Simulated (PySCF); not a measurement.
Isomers C$_{6}$H$_{11}$NSi:

A. `InChI=1S/C6H11NSi/c1-5(2)6(7-3)4-8-6/h1,3-4,8H2,2H3/t6-/m1/s1`
B. `C(N=C)/C(C)=C1\C[SiH2]1`
C. `C#CC/C=N\[SiH](C)C`
D. `C=C1CN([SiH2]C)C1=C`
E. `C(/C=C\C[SiH2]C)C#N`

Spectrum 1. $^{1}$H NMR (500 MHz, computed): δ 5.60 (br s, 1H), 5.10 (br s, 1H), 4.96 (q, 2H), 4.32 (br s, 1H), 4.13 (s, 2H), 3.99 (br s, 1H), 0.21 (t, 3H). $^{13}$C{$^{1}$H} NMR (computed): δ 160.0 (C), 150.8 (C), 108.9 (CH2), 77.6 (CH2), 55.9 (CH2), -8.6 (CH3).

Spectrum 2. $^{1}$H NMR (500 MHz, computed): δ 8.48 (t, 1H), 5.48 (sept, 1H), 3.14 (m, 2H), 1.68 (t, 1H), 0.22 (d, 6H). $^{13}$C{$^{1}$H} NMR (computed): δ 170.9 (CH), 81.5 (C), 80.0 (CH), 32.8 (CH2), -0.7 (CH3).

Spectrum 3. $^{1}$H NMR (500 MHz, computed): δ 7.40 (d, 1H), 7.06 (d, 1H), 5.77 (br s, 1H), 5.31 (br s, 1H), 3.01 (m, 1H), 2.98 (m, 1H), 1.79 (s, 3H), 1.76 (m, 1H), 1.29 (m, 1H). $^{13}$C{$^{1}$H} NMR (computed): δ 147.8 (C), 144.7 (CH2), 129.4 (CH2), 62.6 (C), 21.4 (CH3), 15.6 (CH2).

Spectrum 4. $^{1}$H NMR (500 MHz, computed): δ 6.21 (m, 1H), 5.55 (m, 1H), 4.31 (m, 2H), 2.99 (d, 2H), 1.78 (m, 2H), 0.20 (t, 3H). $^{13}$C{$^{1}$H} NMR (computed): δ 140.2 (CH), 123.4 (CH), 122.8 (C), 18.6 (CH2), 16.1 (CH2), -5.7 (CH3).

Spectrum 5. $^{1}$H NMR (500 MHz, computed): δ 7.80 (d, 1H), 7.20 (d, 1H), 4.55 (s, 2H), 3.18 (m, 2H), 2.45 (s, 3H), 1.10 (m, 2H). $^{13}$C{$^{1}$H} NMR (computed): δ 154.9 (CH2), 154.7 (C), 127.2 (C), 73.4 (CH2), 28.6 (CH3), -0.5 (CH2).

- GFN2-xTB structure
- shielding tensors at PBE0/pcSseg-1 (GIAO)
- program: PySCF 2.14
- no relativistic terms, one computed conformer, no solvent model, equivalent nuclei averaged

Shifts are taken against calculated references (same method and geometry level): $^{1}$H (31.72 ppm), $^{13}$C (186.93 ppm) against TMS. Where no couplings were computed, multiplicities follow the n + 1 count of equivalent neighbours, and m marks all less simple cases (inequivalent or close neighbours, rings, F or P nearby). Shifts are as computed. Against solution values, carbons near 30 ppm lie about +3 ppm off and those near 130 ppm about +5 ppm. Of 1309 compounds with measured shifts, 239 miss one by over three times the rms of a fit or turn the order of signals round; such compounds aren't used in these exercises.

Task: Which spectrum belongs to which compound?

Result: 1–D, 2–C, 3–A, 4–E, 5–B.

- Spectrum 1 (D): 6 $^{13}$C signals; δC 160.0 is an alkene carbon bearing nitrogen; δC 150.8 is a fully substituted alkene carbon.
- Spectrum 2 (C): 5 $^{13}$C signals; δC 81.5 is an alkyne carbon; δC 80.0 is a terminal alkyne carbon.
- Spectrum 3 (A): 6 $^{13}$C signals; δC 147.8 is a fully substituted alkene carbon; δC 129.4 is a terminal =CH2 carbon.
- Spectrum 4 (E): 6 $^{13}$C signals; δC 140.2 is an alkene CH; δC 123.4 is an alkene CH.
- Spectrum 5 (B): 6 $^{13}$C signals; δC 154.7 is a fully substituted alkene carbon; δC 127.2 is a fully substituted alkene carbon.

Timing: 5 timed runs behind this (PBE0/pcSseg-1 NMR shielding; inputs of 19 atoms) needed 24 to 75 s of wall time each (median 62 s), on one thread of various AMD EPYC and Arm Neoverse processors. The hosts were shared with other jobs, which can slow a run.
